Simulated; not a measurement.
## Molecular dynamics of HF

Input:

```yaml
accuracy: low
crystal:
  lattice:
    - [7.617412, 0.0, 0.0]
    - [0.0, 7.617412, 0.0]
    - [0.0, 0.0, 7.617412]
  atoms:
    - { symbol: F, position: [0.03606927, 0.37489693, 0.09899814] }
    - { symbol: H, position: [0.139059, 0.43854611, 0.06905421] }
    - { symbol: F, position: [0.52348317, 0.68869293, 0.8066695] }
    - { symbol: H, position: [0.51585866, 0.78967957, 0.73367658] }
    - { symbol: F, position: [0.33096822, 0.55943307, 0.06231118] }
    - { symbol: H, position: [0.38908705, 0.6066541, -0.03782169] }
    - { symbol: F, position: [0.74502683, -0.06101845, 0.17614212] }
    - { symbol: H, position: [0.85723294, -0.049098, 0.12073679] }
    - { symbol: F, position: [0.04581165, 0.94338241, 1.01989504] }
    - { symbol: H, position: [0.12027602, 1.0362576, 0.97850126] }
    - { symbol: F, position: [0.5288576, 0.39932709, 0.5053878] }
    - { symbol: H, position: [0.58200358, 0.50132132, 0.45527374] }
    - { symbol: F, position: [0.34353127, 0.14693872, 0.39776421] }
    - { symbol: H, position: [0.38780549, 0.26657896, 0.41613758] }
    - { symbol: F, position: [0.27837467, 0.15448714, 0.87537002] }
    - { symbol: H, position: [0.36547968, 0.1012863, 0.80247375] }
    - { symbol: F, position: [0.6430419, 0.70744785, 0.40085977] }
    - { symbol: H, position: [0.69081388, 0.7767578, 0.3070097] }
    - { symbol: F, position: [0.49414543, 0.0020563, 0.65282048] }
    - { symbol: H, position: [0.44695489, 0.04148487, 0.54069391] }
basis:
  ecutwfc: 420.0
kpoints:
  mp_grid: { grid: [1, 1, 1] }
hamiltonian:
  xc: pbe
  dispersion: d3bj
scf:
  occupations: { method: fermi_dirac, width: 0.02 }
  lower_state_search: "off"
md:
  timestep: 0.5
  n_steps: 300
  ensemble: nvt_langevin
  temperature: 700.0
  initial_velocities: maxwell_boltzmann
  seed: 81074
  friction: 0.02
```

Run as:

```bash
$ dft run input.yaml --threads 1 --pin off --max-ram 3072MiB --backend cpu --events-out ev --progress --plain --runs-dir out
```

It starts from a partly relaxed structure (largest force component 0.70 eV/Å).

Output, in part (step lines):

```
md step     0: t =     0.00 fs  T =   665.0 K  F+E_penalty+E_count = -8245.62535492 eV  E_kin = 1.719158 eV  (7 SCF iters)
md step     1: t =     0.50 fs  T =   678.6 K  F+E_penalty+E_count = -8245.62137468 eV  E_kin = 1.754409 eV  (7 SCF iters)
md step     2: t =     1.00 fs  T =   687.4 K  F+E_penalty+E_count = -8245.59034851 eV  E_kin = 1.776964 eV  (7 SCF iters)
md step     3: t =     1.50 fs  T =   663.7 K  F+E_penalty+E_count = -8245.54563312 eV  E_kin = 1.715900 eV  (7 SCF iters)
md step     4: t =     2.00 fs  T =   637.2 K  F+E_penalty+E_count = -8245.50012918 eV  E_kin = 1.647331 eV  (7 SCF iters)
md step     5: t =     2.50 fs  T =   592.0 K  F+E_penalty+E_count = -8245.46569974 eV  E_kin = 1.530509 eV  (5 SCF iters)
md step     6: t =     3.00 fs  T =   575.8 K  F+E_penalty+E_count = -8245.45126870 eV  E_kin = 1.488612 eV  (5 SCF iters)
md step     7: t =     3.50 fs  T =   586.8 K  F+E_penalty+E_count = -8245.44700901 eV  E_kin = 1.517108 eV  (5 SCF iters)
[... lines left out ...]
md step   299: t =   149.50 fs  T =  1083.7 K  F+E_penalty+E_count = -8244.28059835 eV  E_kin = 2.801658 eV  (6 SCF iters)
md step   300: t =   150.00 fs  T =   998.3 K  F+E_penalty+E_count = -8244.17447933 eV  E_kin = 2.580934 eV  (7 SCF iters)
```

The steps, from the saved trajectory:

```
time (fs)  T (K)  potential energy less start (eV)
      0.0    665                             0.000
      5.0    664                             0.213
     10.0    492                             0.499
     15.0    542                             0.716
     20.0    584                             0.673
     25.0    526                             0.936
     30.0    711                             0.909
     35.0    745                             0.914
     40.0    602                             1.132
     45.0    554                             1.286
     50.0    600                             1.255
     55.0    592                             1.326
     60.0    666                             1.451
     65.0    698                             1.408
     70.0    714                             1.423
     75.0    812                             1.289
     80.0    747                             1.443
     85.0    891                             1.235
     90.0    874                             1.718
     95.0    871                             2.089
    100.0    541                             2.475
    105.0    596                             2.289
    110.0    661                             2.440
    115.0    867                             2.205
    120.0   1002                             1.993
    125.0    964                             1.982
    130.0   1048                             1.941
    135.0   1086                             1.922
    140.0   1102                             1.725
    145.0   1087                             1.397
    150.0    998                             1.451
```

The run went to its last step. The mean temperature of the second half is 24 % above the set value. A run of 0.15 ps of so small a system gives no equilibrium averages. Limits of this set-up: coarse k mesh, low accuracy level.

Mean squared displacements from the first frame to the last, about the centre of mass: F 0.64 Å², H 0.78 Å².

Last frame:

```xyz
20
Lattice="7.6174 0.0000 0.0000 0.0000 7.6174 0.0000 0.0000 0.0000 7.6174" Properties=species:S:1:pos:R:3
F 0.496 1.916 1.422
H 1.257 2.155 0.968
F 3.695 5.750 6.610
H 3.444 5.593 5.713
F 2.420 3.740 0.050
H 2.619 4.724 0.002
F 5.419 -0.304 1.338
H 6.130 -0.288 0.575
F -0.395 7.594 7.396
H 0.111 8.201 7.997
F 4.138 3.283 2.867
H 4.598 4.047 2.888
F 2.954 0.438 2.450
H 3.397 1.027 1.950
F 2.715 0.808 7.279
H 3.520 0.779 6.661
F 4.933 5.659 3.297
H 5.232 6.242 2.538
F 3.709 0.432 4.983
H 3.024 0.551 4.335
```

Run time: 5.1 min on 1 thread of AMD EPYC 9R14 (Zen 4) (shared host), peak memory 0.49 GiB.
